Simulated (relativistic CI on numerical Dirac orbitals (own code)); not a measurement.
One change at a time: Mt XCVI

Base calculation: Dirac-Coulomb-Breit CI, KLI orbitals optimised for each configuration, model QED (radiative potential, 1s self-energy scaled to tabulated hydrogen-like ionisation energies), unscaled Slater integrals.

CI space (outside the closed core [Ne]): 3s2 3p2, 3s2 3p 3d, 3s 3p3, 3s2 3d2, 3p4, 3s 3p2 3d, 3p2 3d2, 3s 3p 3d2, 3p3 3d, 3s2 3d 4s, 3s2 3p 4s, 3s2 3d 4p, 3s2 3p 4p, 3s 3p 3d 4s, 3p3 4s, 3s2 3p 4d, 3s 3p 3d 4p, 3s2 3p 4f, 3s 3p2 4s, 3p3 4p, 3p2 3d 4s, 3s 3p2 4p, 3p2 3d 4p, 3s2 4s2, 3s 3p2 4d, 3s2 3p 5s, 3s 3p2 4f, 3s2 4s 4p, 3s2 3p 5p, 3s2 3p 5d, 3s2 4p2, 3s2 3p 5f, 3s2 3p 5g, 3s 3p 4s2, 3s 3p 4s 4p, 3s2 3p 6s. Levels of other configurations are missing.

Variants: (1) valence Slater integrals scaled by 0.9. Shifts of the energy above 3s2 3p2 3P_0, in eV, for the lowest level and the first level of each name with at least 55 % of one term (blank where a level changes its place among those of its configuration and J or its character, or is not in the variant):

```tsv
Level	Base	Δ(1)
3s2 3p2 3P_0	0.00	0.00
3s2 3p2 3P_1	2555.42	+1.98
3s2 3p2 1D_2	2568.11	+0.59
3s2 3p 3d 3F°_2	2913.42	+3.91
3s2 3p2 3P_2	5140.59	+2.24
3s2 3p2 1S_0	5174.19	-0.72
3s 3p3 3D°_3	5445.55	+4.30
3s 3p3 3P°_0	5456.15	+4.69
3s2 3p 3d 3P°_0	5558.06	-3.21
3s 3p2 3d 5D_0	5760.82	+8.96
3s2 3p 3d 3F°_4	5976.27	+3.88
3s2 3p 3d 3D°_3	6024.65	-1.12
3s2 3p 3d 1P°_1	6044.56	-2.75
3s 3p2 3d 3G_5	6278.43	+4.27
```

At this charge energies of transitions that change n are usually good to better than 1 %, and those within a shell (Δn = 0) to a few per cent.

Ionisation energy from the two ground configurations alone: base 17912.6 eV. The NIST ASD value (theoretical) is 17900 eV.

LS names give the leading component of a level, which can be under half, so a name can repeat, a term be missing and a line seem to break the LS rules.

Time and hardware: of two timed runs behind this, the shorter took 2.7 s of wall time and the longer 2.8 s, on one thread (processor not recorded).
